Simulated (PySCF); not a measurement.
These compounds are isomers of formula C6H11ClO2Si.

A. `CC(=O)/C(=C/O[SiH3])[C@@H](C)Cl`
B. `O1C[C@H](Cl)CO[Si@H]1C1CC1`
C. `CCOC(=O)/C(Cl)=C/[SiH2]C`
D. `Cl[Si@@H]1COC[C@H](C2CC2)O1`

Spectrum 1. $^{1}$H NMR (400 MHz, computed): δ 4.47 (m, 2H), 4.29 (m, 1H), 3.93 (m, 2H), 3.93 (m, 1H), 0.50 (m, 2H), 0.06 (m, 2H), -0.29 (m, 1H). $^{13}$C{$^{1}$H} NMR (computed): δ 72.3 (CH2), 57.8 (CH), -0.5 (CH2), -2.6 (CH).

Spectrum 2. $^{1}$H NMR (400 MHz, computed): δ 5.42 (m, 1H), 3.90 (m, 1H), 3.78 (m, 1H), 3.52 (m, 1H), 3.41 (m, 1H), 3.13 (m, 1H), 0.70 (m, 1H), 0.61 (m, 1H), 0.44 (m, 1H), 0.39 (m, 1H), 0.04 (m, 1H). $^{13}$C{$^{1}$H} NMR (computed): δ 85.5 (CH), 77.6 (CH2), 67.1 (CH2), 16.9 (CH), 5.8 (CH2), 3.6 (CH2).

Spectrum 3. $^{1}$H NMR (400 MHz, computed): δ 7.41 (s, 1H), 5.54 (q, 1H), 5.18 (s, 3H), 2.25 (s, 3H), 1.63 (d, 3H). $^{13}$C{$^{1}$H} NMR (computed): δ 195.9 (C), 163.8 (CH), 137.2 (C), 54.5 (CH), 26.3 (CH3), 24.8 (CH3).

Spectrum 4. $^{1}$H NMR (400 MHz, computed): δ 7.66 (t, 1H), 4.58 (m, 2H), 4.53 (q, 2H), 1.34 (t, 3H), 0.30 (t, 3H). $^{13}$C{$^{1}$H} NMR (computed): δ 167.3 (C), 150.5 (C), 147.2 (CH), 64.2 (CH2), 16.1 (CH3), -7.4 (CH3).

[PySCF: geometry: GFN2-xTB; GIAO PBE0/pcSseg-1 shieldings; no relativistic terms; a single conformation; isolated molecule; averaged over atoms made equivalent by symmetry, fast rotation or ring inversion]

δ = σ(ref) − σ, references computed at the same level: $^{1}$H (σ = 31.72 ppm) and $^{13}$C (σ = 186.93 ppm) against TMS. Where no couplings were computed, multiplicities follow the n + 1 count of equivalent neighbours, and m marks all less simple cases (inequivalent or close neighbours, rings, F or P nearby). Shifts are as computed. Against solution values, carbons near 30 ppm lie about +3 ppm off and those near 130 ppm about +5 ppm; carbons on Cl a further +6 ppm. Of 1211 compounds with measured shifts, 218 miss one by over three times the rms of a fit or turn the order of signals round; such compounds aren't used in these exercises. Carbons bonded to Cl come out too deshielded.

Task: Match each spectrum to its structure.

Result: 1–B, 2–D, 3–A, 4–C.

- Spectrum 1 (B): 4 $^{13}$C signals; δC 72.3 is an sp3 CH2 bonded to O; δC 57.8 is an sp3 CH bonded to Cl.
- Spectrum 2 (D): 6 $^{13}$C signals; δC 85.5 is an sp3 CH bonded to O; δC 77.6 is an sp3 CH2 bonded to O.
- Spectrum 3 (A): 6 $^{13}$C signals; δC 195.9 is a ketone carbonyl carbon; δC 163.8 is an alkene carbon bearing oxygen.
- Spectrum 4 (C): 6 $^{13}$C signals; δC 167.3 is an ester carbonyl carbon; δC 150.5 is an α carbon of a C=C–C=O unit.

Cost: 4 timed runs behind this (PBE0/pcSseg-1 NMR shielding; inputs of 21 atoms) needed 37 s to 2.8 min of wall time each, on one thread of various Arm Neoverse and Intel Xeon processors. The hosts were shared with other jobs, which can slow a run.
